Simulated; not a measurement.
Values are calculated unless marked as measured or tabulated.
Species: Eu3+. Configuration: [Xe] 4f6. Code: a radial shooting solver on a logarithmic mesh with Libxc functionals. Model: scalar-relativistic Kohn-Sham, r2SCAN, spin-polarised, spherical densities, finite nucleus; open shells are filled with parallel spins first (spin-orbit coupling, left out, can overturn this in heavy ions); meta-GGA in the generalised Kohn-Sham scheme; Fermi nuclear charge, rms radius 5.1115 fm.

Local quantities along the radius. ELF = 1/(1 + alpha^2) is the electron localisation function; alpha = (tau - tau_W)/tau_unif compares the Pauli kinetic energy density with that of the uniform gas (summed over spins). tau is taken from the large components.

```
   r/bohr * ELF (the largest magnitude, 0.999, reaches the edge; | marks zero)
 0.001636 |                                                      *
 0.002182 |                                                      *
  0.00291 |                                                      *
 0.003882 |                                                      *
 0.005177 |                                                      *
 0.006905 |                                                      *
 0.009284 |                                                     *
  0.01238 |                                                    *
  0.01651 |                                               *
  0.02203 |                                 *
  0.02938 |                  *
  0.03918 |                    *
  0.05226 |                                  *
   0.0697 |                                        *
  0.09297 |                              *
    0.124 |                 *
   0.1654 |                              *
   0.2206 |                                        *
   0.2942 |                        *
   0.3924 |              *
   0.5233 |                                      *
    0.698 |                                   *
   0.9385 |                 *
    1.252 |                          *
    1.669 |                                     *
    2.227 |                           *
     2.97 |    *
    3.961 *
    5.283 *
```

On this mesh the ELF has minima near r = 0.034, 0.12, 0.34, 0.94 bohr, which separate the shells, and maxima near 0.070 (0.74), 0.22 (0.75), 0.60 (0.73), 1.7 (0.69).

Run time: the calculation behind this took 0.22 s on one thread of Arm Neoverse V2. The host was shared, so the time is rough.
